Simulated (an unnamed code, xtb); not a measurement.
System: C₂H₂O (charge 0, singlet). SMILES: C#CO

Atoms: C1, C2, O3, H4, H5. Bonds: C1-C2, C1-H4, C2-O3, O3-H5.

Optimised bond lengths (Å) and angles (degrees) at several levels: GFN1-xTB with xtb; r2SCAN/def2-TZVP with the unnamed code; wB97X-V/def2-TZVP with the unnamed code.

| coordinate | GFN1-xTB | r2SCAN/def2-TZVP | wB97X-V/def2-TZVP |
|---|---|---|---|
| C1-C2 | 1.198 | 1.201 | 1.197 |
| C1-H4 | 1.054 | 1.061 | 1.064 |
| C2-O3 | 1.305 | 1.304 | 1.311 |
| O3-H5 | 0.967 | 0.968 | 0.965 |
| C2-C1-H4 | 179.3 | 179.2 | 179.9 |
| C1-C2-O3 | 177.9 | 175.8 | 177.1 |
| C2-O3-H5 | 112.7 | 110.0 | 109.7 |
